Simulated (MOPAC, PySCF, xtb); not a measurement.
Torsional profile of C9H8OSSe, SMILES COc1ccsc1-c1ccc[se]1. Scanned: dihedral C1–O2–C3–C4; all other coordinates were relaxed at GFN2-xTB. Points at φ and −φ are mirror images. Heavy atoms are numbered in the order of the SMILES COc1ccsc1-c1ccc[se]1, hydrogens after them in the order of the atoms that carry them; the mirror image has the same energies with the sign of each dihedral reversed. Each profile is relative to its own lowest point.

```csv
φ / °,A,B,C
-165,4.6,1.8,6.1
-150,4.4,1.7,5.6
-135,4.7,1.6,5.3
-120,4.0,1.1,4.8
-105,2.6,0.6,3.4
-90,1.4,0.2,2.2
-75,0.7,0.0,1.5
-60,0.5,0.0,1.1
-45,0.4,0.2,0.7
-30,0.2,0.2,0.3
-15,0.1,0.2,0.1
0,0.0,0.1,0.0
15,0.1,0.2,0.1
30,0.2,0.2,0.3
45,0.4,0.2,0.7
60,0.5,0.0,1.1
75,0.7,0.0,1.5
90,1.4,0.2,2.2
105,2.6,0.6,3.4
120,4.0,1.1,4.8
135,4.7,1.6,5.3
150,4.4,1.7,5.6
165,4.6,1.8,6.1
180,4.8,1.7,6.6
```

Energies in kcal/mol.

Assign the columns to these levels of theory: AM1, restricted, heats of formation // GFN2-xTB (MOPAC 23.2.5); GFN1-xTB // GFN2-xTB in xtb; restricted B3LYP/6-31G*, spherical d, density fitting // GFN2-xTB (PySCF).

A is RKS-B3LYP/6-31G*; B is AM1; C is GFN1-xTB.
